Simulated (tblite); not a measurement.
Species: C₄H₇FNSi (doublet state).
Cartesian coordinates in Å at the GFN2-xTB level; atoms count from 1:
```xyz
14
C4H7FNSi angstrom
N      2.2708   -0.0532    0.6089
Si     0.9481   -0.0395   -0.4995
C     -0.2819    1.3680   -0.5280
C     -1.5168    0.8759   -0.1562
F     -2.6023    1.6867   -0.1069
C     -1.6475   -0.4514    0.1684
C     -0.4014   -1.2541    0.1099
H      2.0877    0.0218    1.5975
H      3.0986    0.4698    0.3760
H      1.5319   -0.3591   -1.8024
H     -0.1652    2.4057   -0.7860
H     -2.5942   -0.8830    0.4497
H     -0.1823   -1.6750    1.0935
H     -0.5462   -2.1130   -0.5470
```

Computed with GFN2-xTB (tblite): harmonic, unscaled wavenumbers at the GFN2-xTB geometry, gas phase. The method is semi-empirical: single wavenumbers can be off by several per cent or more. Modes of hydrogen on silicon can be 10 to 20 % off. One conformer, not necessarily the lowest. Open shells enter through the occupations alone, without spin polarisation, and single modes of such species can be off by tens of per cent.

Harmonic wavenumbers (cm⁻¹): 72.1, 150.1, 203.9, 208.1, 254.0, 368.4, 402.9, 500.3, 520.9, 551.3, 566.3, 648.0, 668.9, 681.0, 709.5, 717.2, 800.4, 822.5, 910.2, 944.0, 1056.0, 1063.0, 1106.2, 1205.1, 1231.2, 1385.0, 1442.6, 1483.2, 1515.5, 2254.9, 2941.6, 2978.1, 3101.8, 3122.7, 3466.5, 3508.0.

A = 4730, B = 1437, C = 1214 MHz; mass 116.033 u (most abundant isotopes); point group C1, symmetry number 1; spin multiplicity 2.

Question: What is the zero-point energy?

Answer: Half the sum of the wavenumbers: 21781 cm⁻¹ = 62.27 kcal/mol.

Question: What is S at 200 K and 1 bar for an ideal gas of classical rigid rotors and harmonic oscillators?

Answer: Translation 38.20, rotation 26.87, vibration 11.47, spin (R ln 2) 1.38: S = 77.9 cal/(mol K).

Question: And Cp and H(200 K) − H(0)?

Answer: Cp = 23.97 cal/(mol K), of which vibrations give 16.02 (their classical limit is 36 R = 71.5); H(200 K) − H(0) = 2.98 kcal/mol without the zero-point energy, 1.39 from vibrations.

Question: Which modes carry the vibrational entropy at 200 K?

Answer: 72.1 cm⁻¹: 3.31; 150.1 cm⁻¹: 1.93; 203.9 cm⁻¹: 1.39; 208.1 cm⁻¹: 1.36; 254.0 cm⁻¹: 1.04; 368.4 cm⁻¹: 0.55 cal/(mol K); the other 30 give 1.88 together.

Question: What must be added to the electronic energy to get the Gibbs energy at 200 K and 1 bar?

Answer: ZPE + [H(200 K) − H(0)] − T·S = 62.27 + 2.98 − 15.58 = 49.67 kcal/mol.

Question: Blend soft modes into free rotors: weight 1/[1 + (100 cm⁻¹/ν̃)⁴] for the oscillator and the rest for a rotor with moment μB/(μ + B), μ = h/(8π²ν), B = 10⁻⁴⁴ kg m². What vibrational entropy results?

Answer: 11.13 cal/(mol K) in place of 11.47, which changes −T·S at 200 K by +0.07 kcal/mol.

Hindered rotation and anharmonicity are outside this model. Other conformers, if any are populated, would add a mixing term that is left out. The structure is chiral; the term R ln 2 for an equal mix with its mirror image is left out.

On one thread, Arm Neoverse V2 (aarch64), no GPU (shared host), this took 0.36 s of wall time. The figure is for the frequency step alone.
